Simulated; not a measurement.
Reactions of `C[O][AlH2]`.

Isolated molecules relaxed with PBE0-D4/def2-TZVP; ΔE leaves out vibrations. CCSD(T)/CBS is the MP2 limit (def2-TZVPP, def2-QZVPP) plus CCSD(T) − MP2 in def2-TZVPP, frozen cores. This one scheme is used for every species. DFT in def2-TZVPP. def2 core potentials past Kr. For I, Mg, Sc outer-core shells are correlated without core-valence functions, which leaves a few kJ/mol of doubt a bond. Scalar relativity is left out up to krypton. One conformer a species, not always the lowest. Close contacts that the SMILES don't draw, and that count in the energies: Al···I 2.94 Å in `C=C(I)[CH2][AlH2]`; S···Al 2.50 Å in `[AlH2][O]CS[SiH3]`.

```
                                                             reaction  CCSD/CBS(def2) (eV)  ωB97M-V (eV)
               `C[O][AlH2]` + `C=C(C)I` → `C=C(I)[CH2][AlH2]` + CH₃OH                 1.35          1.30
             `C[O][AlH2]` + `OCS[SiH3]` → `[AlH2][O]CS[SiH3]` + CH₃OH                -0.20         -0.23
            `C[O][AlH2]` + tert-butanol → `CC(C)(C)[O][AlH2]` + CH₃OH                 0.01          0.01
    `C[O][AlH2]` + `N[SiH2][SiH3]` → `[AlH2][NH][SiH2][SiH3]` + CH₃OH                 0.30          0.32
           `C[O][AlH2]` + `COB[SiH3]` → `CO[B]([AlH2])[SiH3]` + CH₃OH                 1.88          1.88
              `C[O][AlH2]` + `[OH][MgH]` → `C[O][MgH]` + `[OH][AlH2]`                -0.02         -0.01
`C[O][AlH2]` + `[OH][Sc]([F])[F]` → `C[O][Sc]([F])[F]` + `[OH][AlH2]`                -0.11         -0.08
              `C[O][AlH2]` + `N[SiH2]F` → `F[SiH2][NH][AlH2]` + CH₃OH                 0.34          0.36
```

Problem. Give the CCSD(T)/CBS values in the same order. (Estimate.)

Solution. The program gave: 1.29, -0.24, 0.00, 0.28, 1.85, -0.02, -0.12, 0.33 eV.

Largest T1 diagnostic: 0.017, for `[OH][Sc]([F])[F]`.

Wall times of runs on species here (4 to 17 atoms): PBE0-D4/def2-TZVPP single point (19 runs), 0.4 to 11 s each on 2 to 4 threads, plus one NVIDIA H100 GPU for one of the runs; CCSD(T)/def2-TZVPP single point (19 runs), 0.95 s to 17 min each on 2 to 4 threads, plus one NVIDIA H100 GPU for 2 of the runs. They ran on various Arm Neoverse and Intel Xeon processors (where recorded). Some hosts and some GPUs were shared, so the times are rough. The program was a development build.
